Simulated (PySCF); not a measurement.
Isomers of C5H9F3. Method used: PySCF 2.14.0, density-fitted response routines, TDDFT PBE0/def2-SVPD, vertical, gas phase, core orbitals frozen in the response. Geometries: GFN2-xTB; one conformer of each isolated species. Triplets are in the Tamm–Dancoff approximation.

A. `CC(C)(CF)C(F)F`
B. `CCCCC(F)(F)F`
C. `CC[C@H](C)C(F)(F)F`

Lowest singlet levels (six at most, fewer where fewer were computed) with oscillator strengths:

1. 136 nm (f 0.002); 135 nm (f 0.003); 132 nm (f 0.006); 125 nm (f 0.009); 125 nm (f 0.010); 125 nm (f 0.012); T1 8.89 eV
2. 139 nm (f 0.000); 137 nm (f 0.006); 132 nm (f 0.000); 129 nm (f 0.044); 129 nm (f 0.029); 127 nm (f 0.036); T1 8.68 eV
3. 141 nm (f 0.042); 137 nm (f 0.025); 136 nm (f 0.002); 132 nm (f 0.029); 131 nm (f 0.002); 131 nm (f 0.020); T1 8.58 eV

Question: Which spectrum belongs to which structure?

Answer: 1 = C, 2 = B, 3 = A.
- A: S1 at 8.76 eV, HOMO→LUMO (95%); Löwdin shares by element: HOMO carbon 35% or more, fluorine 26% or more (atoms not listed hold the other 39%); LUMO carbon 37% or more, hydrogen 9% or more (atoms not listed hold the other 54%); HOMO -9.22 and LUMO 0.63 eV.
- B: S1 at 8.95 eV, HOMO→LUMO (97%); Löwdin shares by element: HOMO (one of a set within 0.03 eV) carbon 52% or more, hydrogen 10% or more (atoms not listed hold the other 37%); LUMO carbon 48% or more (atoms not listed hold the other 52%); HOMO -9.62 and LUMO 0.60 eV; point group Cs, 2 of its 6 listed states under f = 0.0005.
- C: S1 at 9.11 eV, HOMO→LUMO (95%); Löwdin shares by element: HOMO carbon 51% or more, hydrogen 15% or more (atoms not listed hold the other 34%); LUMO carbon 39% or more, hydrogen 7% or more (atoms not listed hold the other 54%); HOMO -9.70 and LUMO 0.61 eV.

Time and hardware: 3 timed runs behind this (TDDFT PBE0/def2-SVPD; inputs of 17 atoms) took 63 to 76 s of wall time each, on one thread (processor not recorded).
